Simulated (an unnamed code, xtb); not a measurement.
One start relaxed at several levels (xtb for GFN2-xTB, else the unnamed code in def2-TZVP; correlated levels with the program's default frozen cores; the unnamed code runs restricted): Ga2H6, start arrangement: two monomers face to face.

```xyz
8

Ga    -0.5315    -1.1267    -1.1859
Ga     0.5315     1.1267     1.1859
H     -0.6123    -0.0011    -2.2191
H     -1.7494    -1.4612    -0.3223
H      0.7671    -1.9178    -1.0164
H     -0.7671     1.9178     1.0164
H      0.6123     0.0011     2.2191
H      1.7494     1.4612     0.3223
```
Charge 0, spin multiplicity 1.

MP2 started from the end of the PBE-D3(BJ)/def2-TZVP run, with the two GaH3 pieces already far apart. The start has about D3d symmetry, which a relaxation tends to keep; saddle points are then followed down their imaginary modes, and whether a run stops on one can hang on numerical noise. Bonds are judged by distance (1.2 times the sum of covalent radii, 1.32 for bridging hydrogen, 1.5 where pieces are held stiffly; atoms across a flat four-ring of two O, N, S or halogen bridges, and doubly bridged s-block atoms, are not joined).

```csv
level,first stationary point,lowering from it (kcal/mol),final structure,point group,Ga–H bonds (Å),lowest mode (cm⁻¹),"rough cost (core-s, shared machine)"
GFN2-xTB,"saddle of order 2, 71i, 71i cm⁻¹",3.9,"three-dimensional, 7 bonds (2 Ga with 4 neighbours)",C2,1.560 to 1.644,130,-
PBE-D3(BJ),"no bound minimum reached, the pieces drift apart (48i, 43i, 32i, 24i, 11i cm⁻¹ between the separated pieces are likely noise)",0.0,same bonds,D3d,1.577,-,50
MP2,"no bound minimum reached, the pieces drift apart",0.0,same bonds,D3d,1.557,-,200 (from a pre-relaxed start)
```

PBE-D3(BJ): Another start of this set ends 30.9 kcal/mol lower at this level (three-dimensional, 9 bonds (2 Ga with 5 neighbours, 2 H with 2 neighbours); D2h).
MP2: Another start of this set ends 30.0 kcal/mol lower at this level (three-dimensional, 9 bonds (2 Ga with 5 neighbours, 2 H with 2 neighbours); D2h).
PBE-D3(BJ) and MP2: Distances between the pieces and their soft modes are only loosely converged.
